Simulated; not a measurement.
Reactions of AlF₂H₂N (`[NH2][Al]([F])[F]`).

Computed with an electronic-structure code on PBE0-D4/def2-TZVP structures; ΔE is electronic, products minus reactants. CCSD(T)/CBS is the MP2 limit (def2-TZVPP, def2-QZVPP) plus CCSD(T) − MP2 in def2-TZVPP, frozen cores. This one scheme is used for every species. DFT in def2-TZVPP. For Br, Ge outer-core shells are correlated without core-valence functions, which leaves a few kJ/mol of doubt a bond. Scalar relativity is left out up to krypton. Each species was taken in one conformer, which may not be the lowest. Close contacts that the SMILES don't draw, and that count in the energies: H···Al 1.92 Å in `B[S][Al]([F])[F]`.

| reaction | CCSD(T)/CBS(def2) (eV) |
| --- | --- |
| `[NH2][Al]([F])[F]` + `N=C=O` → `O=C=[N][Al]([F])[F]` + NH₃ | -0.46 |
| `[NH2][Al]([F])[F]` + `[SiH3][O][ZnH]` → `[F][Al]([F])[Zn][O][SiH3]` + NH₃ | 0.42 |
| `[NH2][Al]([F])[F]` + CH₃SH → `C[S][Al]([NH2])[F]` + H–F | 0.80 |
| `[NH2][Al]([F])[F]` + HBr → `[F][Al]([F])[Br]` + NH₃ | ? |
| `[NH2][Al]([F])[F]` + H₂O → `[NH2][Al]([OH])[F]` + H–F | 0.54 |
| `[NH2][Al]([F])[F]` + H₂S → `[NH2][Al]([F])[SH]` + H–F | ? |
| `[NH2][Al]([F])[F]` + `BS[CH2][GeH3]` → `B[S][Al]([F])[F]` + `N[CH2][GeH3]` | 0.32 |

**Question.** Fill in the missing values. (An estimate is asked.)

**Answer.** The calculation gave: `[NH2][Al]([F])[F]` + HBr → `[F][Al]([F])[Br]` + NH₃: -0.63 eV; `[NH2][Al]([F])[F]` + H₂S → `[NH2][Al]([F])[SH]` + H–F: +0.72 eV.

Largest T1 diagnostic: 0.018, for `N=C=O`.

Wall times of runs on species here (2 to 11 atoms): PBE0-D4/def2-TZVPP single point (18 runs), 0.15 to 3.6 s each on 2 to 4 threads, plus one NVIDIA H100 GPU for one of the runs; PBE0-D4/def2-TZVP vibrational analysis (16 runs), 0.8 s to 2.7 min each on 2 to 4 threads, plus one NVIDIA H100 GPU for one of the runs. They ran on various AMD EPYC, Arm Neoverse and Intel Xeon processors (where recorded). Some hosts and some GPUs were shared with other jobs. The program was a development build.
